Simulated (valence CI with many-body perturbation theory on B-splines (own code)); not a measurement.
Results of a calculation; reference values are marked as such.
## At78+: what the settings do

Level of theory: relativistic CI+MBPT: five valence electrons over a frozen Dirac-Fock core [He], a basis of 6 s, 6 p, 5 d, 3 f, 1 g functions for each j, with the one-electron correlation potential Σ1 (screened to all orders), the two-electron term Σ2, the three-electron term Σ3, Breit, model QED; selected single and double excitations, second order for the rest, scaled by the run's own slope (own B-spline code, finite nucleus).

The last digits are not significant, and no measured levels were compared; by estimate large intervals hold to a few tenths of a per cent, small ones and those within an open d or f shell to about a per cent. Among the levels kept, up to 1800 cm⁻¹ of a level comes from second order outside the variational space, and about a tenth of that is noise between levels of different J, which matters for small intervals.

The reference run has the lowest level (2s^2 2p1/2^2 2p3/2) J=3/2 and an ionisation energy of 22425.4 eV. Its largest variational space holds 10000 state functions.

Levels are named by their leading jj configuration (3d3/2^4 stands for four electrons in 3d with j = 3/2), which in mixed levels can hold well under half, so a name can repeat and another be missing. Letters in brackets count levels of one name in rising energy.

Changed runs:
A. highest l in the core sums 6 → 4
B. scale of Σ1 1 → 0.9
C. highest l with Σ1, explicit Σ2 and valence Breit (higher l get mean screening factors) 3 → 2
D. box radius (bohr) 0.73884 → 0.3 (bad on purpose)

Excitation energies of the reference run in eV, and shifts in cm⁻¹:

| Level | Reference | A | B | C | D |
| --- | --- | --- | --- | --- | --- |
| (2s^2 2p1/2 2p3/2^2) J=3/2 | 2677.7 | +8.2 | -271 | -170 | -21 |
| (2s^2 2p1/2 2p3/2^2) J=5/2 | 2700.1 | +8.2 | -271 | +3.3 | -76 |
| (2s^2 2p1/2 2p3/2^2) J=1/2 | 2767.5 | +8.2 | -272 | +123 | +148 |
| (2s 2p1/2^2 2p3/2^2) J=5/2 | 3113.4 | -14 | +88 | -160 | +77 |
| (2s 2p1/2^2 2p3/2^2) J=1/2 | 3243.2 | -14 | +86 | +150 | +400 |
| (2s 2p1/2^2 2p3/2^2) J=3/2 | 3244.4 | -14 | +87 | +70 | +203 |
| (2s^2 2p3/2^3) J=3/2 | 5453.3 | +16 | -541 | -57 | +110 |
| (2s 2p1/2 2p3/2^3) J=3/2 [a] | 5826.5 | -5.6 | -184 | -203 | +217 |
| (2s 2p1/2 2p3/2^3) J=5/2 | 5870.0 | -5.6 | -183 | +14 | +123 |
| (2s 2p1/2 2p3/2^3) J=1/2 | 5955.2 | -5.6 | -184 | +5.9 | +254 |
| (2s 2p1/2 2p3/2^3) J=3/2 [b] | 5960.8 | -5.6 | -184 | +148 | +232 |
| (2p1/2^2 2p3/2^3) J=3/2 | 6441.4 | -27 | +170 | -92 | +502 |
| Ionisation energy (eV) | 22425.4 | +0.0021 | -0.03 | -0.04 | -0.072 |

Cost: 5 timed runs behind this needed 5.8 to 12 s of wall time each (median 11 s), on one thread of Arm Neoverse V1. The hosts were shared with other jobs.
